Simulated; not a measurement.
Reactions of `FC([SiH3])O[SiH3]`.

Computed with an electronic-structure code on PBE0-D4/def2-TZVP structures; ΔE is electronic, products minus reactants. CBS: MP2 limit from def2 TZ/QZ plus the TZ coupled-cluster correction, frozen cores. This one scheme is used for every species. DFT in def2-TZVPP. B3LYP here is the variant with VWN-RPA as its local correlation; programs differ in this. For Se outer-core shells are correlated without core-valence functions, which leaves a few kJ/mol of doubt a bond. Scalar relativity is left out up to krypton. One conformer a species, not always the lowest.

```json
{"reaction": "`FC([SiH3])O[SiH3]` + `N=C(N)[SeH]` → `N=C(N)[Se][SiH3]` + `OC(F)[SiH3]`", "HF/CBS(def2) (kJ/mol)": "40", "ωB97M-V (kJ/mol)": "20", "B2PLYP (kJ/mol)": "25", "B3LYP-D4 (kJ/mol)": "23", "CCSD(T)/CBS(def2) (kJ/mol)": "18"}
{"reaction": "`FC([SiH3])O[SiH3]` → `[CH]F` + `[SiH3]O[SiH3]`", "HF/CBS(def2) (kJ/mol)": "153", "ωB97M-V (kJ/mol)": "221", "B2PLYP (kJ/mol)": "215", "B3LYP-D4 (kJ/mol)": "222", "CCSD(T)/CBS(def2) (kJ/mol)": "215"}
{"reaction": "`FC([SiH3])O[SiH3]` + H–F → `FC(F)O[SiH3]` + SiH₄", "HF/CBS(def2) (kJ/mol)": "-42", "ωB97M-V (kJ/mol)": "-19", "B2PLYP (kJ/mol)": "-19", "B3LYP-D4 (kJ/mol)": "-15", "CCSD(T)/CBS(def2) (kJ/mol)": "-6"}
{"reaction": "`FC([SiH3])O[SiH3]` + `C=CC[SiH3]` → `[SiH3]/C=C/C[SiH3]` + `FCO[SiH3]`", "HF/CBS(def2) (kJ/mol)": "-39", "ωB97M-V (kJ/mol)": "-32", "B2PLYP (kJ/mol)": "-34", "B3LYP-D4 (kJ/mol)": "-32", "CCSD(T)/CBS(def2) (kJ/mol)": "-34"}
{"reaction": "`FC([SiH3])O[SiH3]` → `C[SiH](F)[SiH2]O`", "HF/CBS(def2) (kJ/mol)": "-278", "ωB97M-V (kJ/mol)": "-283", "B2PLYP (kJ/mol)": "-288", "B3LYP-D4 (kJ/mol)": "-283", "CCSD(T)/CBS(def2) (kJ/mol)": "-298"}
```

Largest T1 diagnostic: 0.018, for `[CH]F`.

Wall times of runs on species here (2 to 15 atoms): PBE0-D4/def2-TZVPP single point (13 runs), 0.15 to 14 s each; B97M-V/def2-TZVPP single point (10 runs), 0.45 to 20 s each; PBE0-D4/def2-TZVP relaxation (13 runs), 0.76 s to 3.5 min each; PBE0-D4/def2-TZVP vibrational analysis (10 runs), 1.2 s to 11 min each. They ran on 2 to 4 threads of various Arm Neoverse and Intel Xeon processors (where recorded). Some hosts were shared, and the program was a development build.
